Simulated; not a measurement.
Reaction (atomization): `BSC(O)OC` → B• + 2 C• + 7 H• + 2 O• + S•

Isolated molecules relaxed with PBE0-D4/def2-TZVP; ΔE leaves out vibrations. CCSD(T)/CBS adds triple-zeta CCSD(T) − MP2 to the extrapolated MP2 energy (def2 sets, frozen cores). This one scheme is used for every species, atoms too. Functionals use def2-TZVPP. B3LYP here is the variant with VWN-RPA as its local correlation; programs differ in this. No spin–orbit coupling; open shells (•) take unrestricted orbitals. Spin–orbit coupling would lower the free atoms: a little for B, C, O, S. One conformer a species, not always the lowest.

`BSC(O)OC`:

Z-matrix (Å, degrees):
```
C
S 1 1.876
O 1 1.378 2 110.2
O 1 1.367 2 110.9 3 -120.8
H 1 1.096 2 105.7 3 122.0
B 2 1.751 1 103.5 3 -124.9
C 3 1.410 1 114.7 2 71.5
H 4 0.964 1 108.4 2 73.0
H 6 1.192 2 117.1 1 -178.6
H 6 1.195 2 120.5 1 1.8
H 7 1.088 3 106.7 1 174.9
H 7 1.096 3 110.9 1 55.9
H 7 1.095 3 111.4 1 -65.7
```

```csv
level,ΔE (eV),difference from CCSD(T)/CBS
PBE-D4,51.67,1.48
r2SCAN-D4,50.59,0.40
PBE0-D4,50.49,0.30
B3LYP-D4,50.23,0.04
ωB97X-V,50.39,0.20
ωB97M-V,50.51,0.32
B2PLYP,49.67,-0.52
PBE,51.39,1.20
r2SCAN,50.52,0.33
PBE0,50.25,0.06
B3LYP,49.78,-0.41
HF/def2-TZVPP,35.67,-14.52
MP2/def2-TZVPP,49.91,-0.28
SCS-MP2/def2-TZVPP,49.48,-0.71
CCSD/def2-TZVPP,47.98,-2.21
CCSD(T)/def2-TZVPP,48.85,-1.34
HF/def2-QZVPP,35.72,-14.47
MP2/def2-QZVPP,50.69,0.50
SCS-MP2/def2-QZVPP,50.35,0.16
HF/CBS(def2),35.72,-14.47
MP2/CBS(def2),51.24,1.05
CCSD/CBS(def2),49.31,-0.88
CCSD(T)/CBS,50.19,0
```

Largest T1 diagnostic among the species: 0.014.

The D4 term adds +0.45 eV with B3LYP and +0.24 eV with PBE0; it sums over pairs of atoms, weighted by their polarisabilities, and B3LYP, whose exchange is more repulsive, gets the larger term. In def2-TZVPP, CCSD(T) changes the Hartree–Fock value by +13.19 eV (the triples alone add +0.87 eV) and MP2 changes it by +14.24 eV; breaking electron pairs costs correlation energy, which Hartree–Fock lacks.

For atomizations the MP2-based limit and the directly extrapolated one differ by several kJ/mol either way, and by 10 to 25 for some Ge, Se and Sn compounds, so smaller differences from it don't rank the levels.

Wall times of runs on species here (13 atoms): PBE0-D4/def2-TZVPP single point, 4 s; PBE-D4/def2-TZVPP single point, 6 s; MP2/def2-QZVPP single point, 6.5 s; wB97M-V/def2-TZVPP single point, 12 s; wB97X-V/def2-TZVPP single point, 13 s; PBE0-D4/def2-TZVP relaxation, 30 s. They ran on one NVIDIA H100 GPU, with 2 threads of AMD EPYC 7R13. The hosts and some GPUs were shared, and the program was a development build.
